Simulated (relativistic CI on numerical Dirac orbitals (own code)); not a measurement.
## Line list: Electric-dipole lines, No²⁸⁺

These numbers are calculated, not measured: Dirac-Coulomb-Breit CI, KLI orbitals optimised for each configuration, model QED (radiative potential, 1s self-energy scaled to tabulated hydrogen-like ionisation energies), unscaled Slater integrals (own radial code, finite nucleus).

Configurations in the expansion (outside the closed core [Kr] 4d10 4f14): 5s2.5p6.5d6, 5s2.5p6.5d5.5f, 5s2.5p5.5d7, 5s2.5p4.5d8, 5s2.5p6.5d5.6s, 5s2.5p6.5d5.5g, 5s.5p6.5d7, 5s2.5p6.5d5.6p, 5s2.5p6.5d4.5f.6s, 5s2.5p6.5d4.6s2, 5p6.5d8, 5s2.5p6.5d5.6d, 5s2.5p6.5d5.7s, 5s.5p6.5d6.6s, 5s.5p6.5d5.6s2, 5p6.5d7.6s. Levels of other configurations are missing.

```tsv
λ vac (nm)	Lower	Upper	A (s⁻¹)	gf	Branching (%)
7.0669	5s2.5p6.5d6 5D_4 [5]	5s2.5p6.5d5.5f 3H°_5 [173]	6.86e+10	5.65e-01	27.9
7.1066	5s2.5p6.5d6 5D_3 [4]	5s2.5p6.5d5.5f 3F°_4 [165]	1.74e+11	1.18e+00	56.8
7.1314	5s2.5p6.5d6 5D_4 [5]	5s2.5p6.5d5.5f 3F°_4 [165]	7.86e+10	5.39e-01	25.7
7.1704	5s2.5p6.5d6 3G_5 [7]	5s2.5p6.5d5.5f 3H°_5 [173]	1.07e+11	9.05e-01	43.4
7.1706	5s2.5p6.5d6 3G_5 [7]	5s2.5p6.5d5.5f 3I°_6 [172]	1.10e+11	1.10e+00	55.3
7.1848	5s2.5p6.5d6 5D_3 [4]	5s2.5p6.5d5.5f 3D°_3 [154]	1.12e+11	6.07e-01	50.6
7.1857	5s2.5p6.5d6 3H_6 [8]	5s2.5p6.5d5.5f 3I°_6 [172]	8.88e+10	8.94e-01	44.6
7.2102	5s2.5p6.5d6 5D_4 [5]	5s2.5p6.5d5.5f 3D°_3 [154]	9.38e+10	5.12e-01	42.4
7.2169	5s2.5p6.5d6 5D_4 [5]	5s2.5p6.5d5.5f 5G°_5 [153]	8.36e+10	7.18e-01	42.1
7.2232	5s2.5p6.5d6 3D_3 [10]	5s2.5p6.5d5.5f 3H°_4 [175]	1.31e+11	9.23e-01	58.7
7.2267	5s2.5p6.5d6 5D_4 [5]	5s2.5p6.5d5.5f 3F°_4 [151]	7.26e+10	5.11e-01	36.1
7.2606	5s2.5p6.5d6 3F_4 [1]	5s2.5p6.5d5.5f 3G°_5 [57]	1.52e+11	1.32e+00	100.0
7.2666	5s2.5p6.5d6 3H_6 [8]	5s2.5p6.5d5.5f 3L°_7 [164]	1.73e+11	2.05e+00	100.0
7.3234	5s2.5p6.5d6 3H_6 [8]	5s2.5p6.5d5.5f 3I°_6 [156]	9.07e+10	9.48e-01	63.2
7.3285	5s2.5p6.5d6 3P_2 [2]	5s2.5p6.5d5.5f 3G°_3 [58]	1.18e+11	6.62e-01	93.8
7.3350	5s2.5p6.5d6 3G_5 [7]	5s2.5p6.5d5.5f 3F°_4 [151]	8.40e+10	6.10e-01	41.9
7.3406	5s2.5p6.5d6 3H_6 [8]	5s2.5p6.5d5.5f 5G°_5 [153]	8.82e+10	7.84e-01	44.5
7.3705	5s2.5p6.5d6 3P_2 [2]	5s2.5p6.5d5.5f 3D°_2 [56]	1.15e+11	4.67e-01	98.1
7.4231	5s2.5p6.5d6 3F_4 [1]	5s2.5p6.5d5.5f 3F°_4 [54]	1.05e+11	7.82e-01	99.0
7.5942	5s2.5p6.5d6 3F_4 [1]	5s2.5p5.5d7 3D°_3 [50]	1.02e+11	6.15e-01	84.3
```

Terms are leading LS components. Brackets give the number of a level in order of energy, since labels repeat. The list gives strong lines, with weight on those to low levels, without lines whose two gauges differ by over a factor of 2.5, among the lowest 200 of 2842 levels, so that lines to higher ones, which can be the strongest, are missing. Levels whose partners in the same complex of configurations lie outside the list can be far off, and so can their lines. Rates are taken at the computed energies, electric ones in the length gauge.

At this charge energies of transitions that change n are usually good to better than 1 %, and those within a shell (Δn = 0) to a few per cent. Terms inside the open d or f shell come out 10 to 20 % too wide with unscaled integrals.

LS names give the leading component of a level, which can be under half, so a name can repeat, a term be missing and a line seem to break the LS rules.

The calculation behind this needed 4.8 s of wall time on one thread (processor not recorded).
